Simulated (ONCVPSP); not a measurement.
**Logarithmic derivatives: gold (Au), ONCV**

```
Element                 : Au (Z = 79)
Generator               : ONCVPSP 4.0.1
Type                    : optimised norm-conserving Vanderbilt (ONCV)
Functional              : Wu-Cohen
Relativity              : scalar-relativistic
Frozen core             : [Kr] 4d10 4f14
Valence charge          : 19
Reference configuration : 5s2 5p6 5d10 6s0.75 6p0.25
Partial waves           : 5s+6s: rc 1.70 bohr, ncon 3, nbas 7, qcut 5.5 1/bohr, 3 projectors, debl 0.8 Ha; 5p+6p: rc 1.95 bohr, ncon 5, nbas 9, qcut 9 1/bohr, 2 projectors; 5d: rc 1.45 bohr, ncon 4, nbas 9, qcut 6.6 1/bohr, 2 projectors, debl 1.6 Ha
Local potential         : polynomial inside 1.35 bohr (lpopt 5, dvloc0 0 Ha)
Core correction         : Teter function, fcfact 3.5, rcfact 1.1
```

The phase is arctan(r·R′/R) of the radial function R(r), unwrapped; energies in Ha, scanned from -6 to 5 Ha. A pole is an energy at which the radial function vanishes at the test radius. The pseudo phase is shifted by a multiple of π to meet the all-electron one at the reference energy, and phase errors are pseudo minus all-electron; the curves can meet again beyond the range given. Levels narrower than the energy grid can be missing from the lists of poles.

| channel | radius (bohr) | reference energy (Ha) | poles, all-electron | poles, pseudo | unbroken range about the reference energy with phases within 0.05 rad | phase error 1 Ha above the reference energy (rad) |
| --- | --- | --- | --- | --- | --- | --- |
| s | 1.72 | -0.23 | -3.82 | -3.82 | the whole range | +0.000 |
| p | 1.98 | -0.04 | -2.06, 4.32 | -2.06, 4.29 | the whole range | -0.000 |
| d | 1.47 | -0.28 | 2.11 | 2.11 | the whole range | +0.000 |

Phases in the d channel:

| E (Ha) | all-electron | pseudo |
| --- | --- | --- |
| -5.96 | 1.300 | 1.300 |
| -5.68 | 1.289 | 1.289 |
| -5.40 | 1.278 | 1.278 |
| -5.12 | 1.265 | 1.265 |
| -4.84 | 1.250 | 1.250 |
| -4.56 | 1.234 | 1.233 |
| -4.28 | 1.214 | 1.214 |
| -4.00 | 1.192 | 1.191 |
| -3.72 | 1.165 | 1.165 |
| -3.44 | 1.133 | 1.132 |
| -3.16 | 1.093 | 1.093 |
| -2.88 | 1.043 | 1.042 |
| -2.60 | 0.977 | 0.977 |
| -2.32 | 0.890 | 0.890 |
| -2.04 | 0.768 | 0.768 |
| -1.76 | 0.592 | 0.592 |
| -1.48 | 0.336 | 0.336 |
| -1.20 | -0.011 | -0.011 |
| -0.92 | -0.396 | -0.396 |
| -0.64 | -0.725 | -0.725 |
| -0.36 | -0.962 | -0.962 |
| -0.08 | -1.125 | -1.125 |
| 0.20 | -1.240 | -1.240 |
| 0.48 | -1.324 | -1.324 |
| 0.76 | -1.388 | -1.388 |
| 1.04 | -1.439 | -1.439 |
| 1.32 | -1.481 | -1.481 |
| 1.60 | -1.517 | -1.517 |
| 1.88 | -1.548 | -1.548 |
| 2.16 | -1.576 | -1.576 |
| 2.44 | -1.602 | -1.602 |
| 2.72 | -1.627 | -1.627 |
| 3.00 | -1.651 | -1.651 |
| 3.28 | -1.675 | -1.675 |
| 3.56 | -1.700 | -1.700 |
| 3.84 | -1.726 | -1.726 |
| 4.12 | -1.754 | -1.755 |
| 4.40 | -1.786 | -1.787 |
| 4.68 | -1.822 | -1.824 |
| 4.96 | -1.865 | -1.867 |

Cost: the ONCVPSP run behind this took 4.2 s (wall time) on one thread (processor not recorded).
